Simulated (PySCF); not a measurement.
Geometry:
| atom | x (Å) | y (Å) | z (Å) |
| --- | --- | --- | --- |
| Al1 | -0.509 | -1.055 | -1.989 |
| O2 | -0.473 | -0.960 | -0.081 |
| C3 | -0.016 | -0.025 | 0.588 |
| C4 | -0.063 | -0.111 | 2.069 |
| C5 | 0.573 | 1.167 | -0.072 |
| H6 | 0.954 | 0.007 | 2.474 |
| H7 | -0.651 | 0.736 | 2.459 |
| H8 | -0.501 | -1.061 | 2.394 |
| H9 | -0.187 | 1.587 | -0.753 |
| H10 | 1.387 | 0.816 | -0.729 |
| H11 | 0.932 | 1.920 | 0.638 |
| F12 | 1.128 | -0.882 | -2.302 |
| F13 | -1.385 | 0.335 | -2.320 |
| F14 | -1.206 | -2.519 | -2.333 |

Level of theory: coordinates at the PBE0-D3(BJ)/def2-SVP level, shieldings: GIAO B3LYP/pcSseg-1 (pcSseg-2 on Al), in PySCF 2.14 (one conformer, averaged over atoms made equivalent by symmetry, fast rotation or ring inversion, non-relativistic Hamiltonian, gas phase).

Chemical shifts δ = σref − σ; TMS for ¹³C (σref 179.24) and ¹H (σref 31.38); ²⁷Al (σref 571.15) against [Al(H2O)6]3+; ¹⁷O (σref 334.04) vs H2O; CFCl3 for ¹⁹F (σref 171.94), all at this level.

| atoms | nucleus | count | δ (ppm) |
| --- | --- | --- | --- |
| C3 | ¹³C | 1 | 243.0 |
| O2 | ¹⁷O | 1 | 497.3 |
| F12/F13/F14 | ¹⁹F | 3 | ? |
| C4/C5 | ¹³C | 2 | 33.3 |
| H6/H7/H8/H9/H10/H11 | ¹H | 6 | 2.86 |
| Al1 | ²⁷Al | 1 | ? |

Q: Estimate the values marked ?.

A: 
- Al1: 59.2 ppm, aluminium bonded to 3 F, O
- F12/F13/F14: -201.8 ppm, fluorine bonded to Al

Shifts are as computed, not scaled to solution data. Of 1211 compounds with measured shifts, 218 miss one by over three times the rms of a fit or turn the order of signals round; such compounds aren't used in these exercises. Unscaled 19F shifts against computed CFCl3 carry errors that often reach 10 to 50 ppm. Unscaled 17O shifts of doubly bonded oxygen tend to come out too high, by tens of ppm or more. Experimental scales use liquid or dissolved standards, which lie at an offset from isolated H2O (liquid H2O: subtract about 36 ppm).

The B3LYP/pcSseg-1 Al:pcSseg-2 NMR shielding run behind this (14 atoms in its input) took 26 s of wall time on one thread of Arm Neoverse V1, with a peak memory of 1.1 GiB. The host was shared with other jobs.
